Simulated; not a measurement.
Gas-phase electronic energies from the program, PBE0-D4/def2-TZVP geometries. CCSD(T)/CBS is the MP2 limit (def2-TZVPP, def2-QZVPP) plus CCSD(T) − MP2 in def2-TZVPP, frozen cores. This one scheme is used for every species. Functionals use def2-TZVPP. B3LYP here is the variant with VWN-RPA as its local correlation; programs differ in this. HSE06 is defined as in plane-wave codes. For Se outer-core shells are correlated without core-valence functions, which leaves a few kJ/mol of doubt a bond. Scalar relativity is left out up to krypton. Each species was taken in one conformer, which may not be the lowest.

Consider the hydrogenolysis of a C–Se bond: `FC1([SeH])C[SiH2]1` + H₂ → `FC1C[SiH2]1` + H₂Se.

```csv
level,ΔE (kJ/mol),difference from CCSD(T)/CBS
LDA (SPW92),-46.4,1.5
PBE-D4,-43.7,4.2
revPBE-D4,-37.7,10.2
BLYP-D4,-43.1,4.8
r2SCAN-D4,-48.0,-0.1
PBE0-D4,-51.9,-4.0
B3LYP-D4,-51.1,-3.2
r2SCANh-D4,-50.6,-2.7
r2SCAN0-D4,-54.2,-6.3
HSE06-D4,-51.8,-3.9
BHLYP-D4,-58.7,-10.8
CAM-B3LYP-D4,-58.8,-10.9
ωB97X-V,-54.0,-6.1
B2PLYP,-56.5,-8.6
PBE-QIDH,-53.4,-5.5
PBE,-52.3,-4.4
revPBE,-56.0,-8.1
BLYP,-61.0,-13.1
r2SCAN,-50.0,-2.1
PBE0,-59.4,-11.5
B3LYP,-65.3,-17.4
r2SCANh,-52.8,-4.9
HSE06,-59.0,-11.1
BHLYP,-71.9,-24.0
CAM-B3LYP,-66.8,-18.9
LC-ωPBE,-62.7,-14.8
RPA@PBE/def2-TZVPP,-50.8,-2.9
HF/def2-SVP,-94.7,-46.8
MP2/def2-SVP,-55.5,-7.6
CCSD(T)/def2-SVP,-65.3,-17.4
HF/def2-TZVPP,-85.3,-37.4
MP2/def2-TZVPP,-39.9,8.0
SCS-MP2/def2-TZVPP,-48.0,-0.1
CCSD/def2-TZVPP,-59.1,-11.2
CCSD(T)/def2-TZVPP,-51.2,-3.3
HF/def2-QZVPP,-85.5,-37.6
MP2/def2-QZVPP,-38.1,9.8
SCS-MP2/def2-QZVPP,-46.5,1.4
HF/CBS(def2),-85.5,-37.6
MP2/CBS(def2),-36.6,11.3
CCSD(T)/CBS,-47.9,0
```

Largest T1 diagnostic among the species: 0.012.

From PBE to PBE0 (25 % exact exchange), in def2-TZVPP and without D4, ΔE moves by −7.1 kJ/mol. In def2-TZVPP, CCSD(T) changes the Hartree–Fock value by +34.1 kJ/mol (the triples alone add +7.9 kJ/mol) and MP2 changes it by +45.4 kJ/mol.

CCSD(T)/CBS has its own doubt, a few kJ/mol and more with outer-core shells, so smaller differences from it don't rank the levels.

Wall times of runs on species here (2 to 10 atoms): revPBE-D4/def2-TZVPP single point (4 runs), 0.1 to 2.6 s each; BHLYP-D4/def2-TZVPP single point (4 runs), 0.1 to 4.5 s each; LC-wPBE/def2-TZVPP single point (3 runs), 0.72 to 3.3 s each; r2SCANh-D4/def2-TZVPP single point (4 runs), 0.2 to 8 s each; PBE0-D4/def2-TZVP relaxation (4 runs), 0.15 to 37 s each; PBE0-D4/def2-TZVP vibrational analysis (4 runs), 0.15 s to 3.4 min each. They ran on 2 to 4 threads of AMD EPYC 7R13 or Arm Neoverse V1 (where recorded). Some hosts were shared, and the program was a development build.
